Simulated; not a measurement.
Values are calculated unless marked as measured or tabulated.
Lr46+, 57 electrons, occupied as [Kr] 4d10 4f11. Code: a radial shooting solver on a logarithmic mesh with Libxc functionals. Model: scalar-relativistic Kohn-Sham, SCAN, spin-polarised, spherical densities, finite nucleus; open shells are filled with parallel spins first (spin-orbit coupling, left out, can overturn this in heavy ions); meta-GGA in the generalised Kohn-Sham scheme; Fermi nuclear charge, rms radius 5.95 fm (estimated from 0.836 A^(1/3) + 0.57 fm).

Normalised radial functions P(r) = r R(r), r in bohr:

```
   r/bohr * 4s down (the largest magnitude, 2.14, reaches the edge; | marks zero)
 0.001046                             |     *
 0.001535                             |      *
 0.002236                             |       *
 0.003283                             |       *
 0.004819                             |       *
 0.007019                             |      *
  0.01031                             |  *
  0.01513                          *  |
  0.02204                   *         |
  0.03235                 *           |
  0.04712                        *    |
  0.06917                             |          *
   0.1016                             |                *
   0.1479                           * |
   0.2172  *                          |
   0.3188     *                       |
   0.4643                      *      |
   0.6817                            *|
   0.9929                             *
    1.458                             *
```

4s down: eigenvalue -3884.2 eV, 3 radial nodes at r = 0.0124, 0.0533, 0.144 bohr, <r> = 0.261 bohr, 90 % of the charge inside 0.371 bohr.

The run behind this took 0.21 s on one thread (processor not recorded).
